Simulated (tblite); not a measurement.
Species: C₅H₈F₃P.
Cartesian coordinates in Å at the GFN2-xTB level; atoms count from 1:
```xyz
17
C5H8F3P angstrom
C      2.994    0.086   -0.072
C      1.661   -0.322   -0.590
C      0.507   -0.066    0.015
P     -1.079   -0.605   -0.684
C     -1.913   -1.178    0.860
C     -1.864    1.117   -0.646
F     -3.187    1.056   -0.866
F     -1.706    1.769    0.520
F     -1.345    1.908   -1.595
H      3.619   -0.793    0.082
H      2.905    0.629    0.866
H      3.497    0.719   -0.802
H      1.664   -0.866   -1.526
H      0.475    0.476    0.955
H     -1.736   -0.487    1.685
H     -2.983   -1.271    0.677
H     -1.516   -2.160    1.114
```

Calculated harmonic vibrations of the isolated species, GFN2-xTB (tblite), most abundant isotopes, no scaling. This tight-binding method is rough: wavenumbers can miss measured ones by several per cent, in bad cases by 10 to 20. One conformer, not necessarily the lowest.

Harmonic wavenumbers (cm⁻¹): 34.7, 46.4, 108.4, 143.7, 160.6, 173.0, 185.8, 225.9, 262.1, 282.0, 333.3, 402.5, 425.3, 473.0, 476.3, 663.9, 694.1, 737.8, 791.3, 881.9, 899.2, 981.4, 986.4, 1029.7, 1036.0, 1055.5, 1088.2, 1108.3, 1208.6, 1277.2, 1317.6, 1395.5, 1426.3, 1442.2, 1465.9, 1472.5, 1678.3, 2989.7, 3001.3, 3003.5, 3010.3, 3018.9, 3020.2, 3041.3, 3058.8.

A = 2127, B = 858.6, C = 736.1 MHz; mass 156.032 u (most abundant isotopes); point group C1, symmetry number 1.

Q: Zero-point energy?

A: Half the sum of the wavenumbers: 26257 cm⁻¹ = 75.07 kcal/mol.

Q: Give the ideal-gas entropy at 350 K and 1 bar in the rigid-rotor, harmonic-oscillator model (classical rotation).

A: Translation 41.87, rotation 30.34, vibration 41.25: S = 113.5 cal/(mol K).

Q: And Cp and H(350 K) − H(0)?

A: Cp = 45.75 cal/(mol K), of which vibrations give 37.80 (their classical limit is 45 R = 89.4); H(350 K) − H(0) = 10.04 kcal/mol without the zero-point energy, 7.25 from vibrations.

Q: Which modes carry the vibrational entropy at 350 K?

A: 34.7 cm⁻¹: 5.86; 46.4 cm⁻¹: 5.28; 108.4 cm⁻¹: 3.61; 143.7 cm⁻¹: 3.06; 160.6 cm⁻¹: 2.85; 173.0 cm⁻¹: 2.71 cal/(mol K); the other 39 give 17.88 together.

Q: How do the functions run with temperature in this model?

A: 
```json
{"T (K)": "100", "S (cal/(mol K))": "73.4", "Cp (cal/(mol K))": "21.6", "H − H(0) (kcal/mol)": "1.44", "G − H(0) (kcal/mol)": "-5.90", "ln q(vib)": "2.38"}
{"T (K)": "200", "S (cal/(mol K))": "91.9", "Cp (cal/(mol K))": "32.3", "H − H(0) (kcal/mol)": "4.16", "G − H(0) (kcal/mol)": "-14.21", "ln q(vib)": "5.67"}
{"T (K)": "300", "S (cal/(mol K))": "106.7", "Cp (cal/(mol K))": "41.5", "H − H(0) (kcal/mol)": "7.86", "G − H(0) (kcal/mol)": "-24.16", "ln q(vib)": "8.82"}
{"T (K)": "500", "S (cal/(mol K))": "131.7", "Cp (cal/(mol K))": "56.6", "H − H(0) (kcal/mol)": "17.76", "G − H(0) (kcal/mol)": "-48.09", "ln q(vib)": "14.64"}
{"T (K)": "800", "S (cal/(mol K))": "161.6", "Cp (cal/(mol K))": "70.6", "H − H(0) (kcal/mol)": "37.03", "G − H(0) (kcal/mol)": "-92.28", "ln q(vib)": "22.40"}
{"T (K)": "1000", "S (cal/(mol K))": "178.1", "Cp (cal/(mol K))": "76.5", "H − H(0) (kcal/mol)": "51.77", "G − H(0) (kcal/mol)": "-126.28", "ln q(vib)": "27.01"}
```

q(vib) and H(0) count from the zero-point level.

Hindered rotation and anharmonicity are outside this model. Other conformers, if any are populated, would add a mixing term that is left out. The structure is chiral; the term R ln 2 for an equal mix with its mirror image is left out.
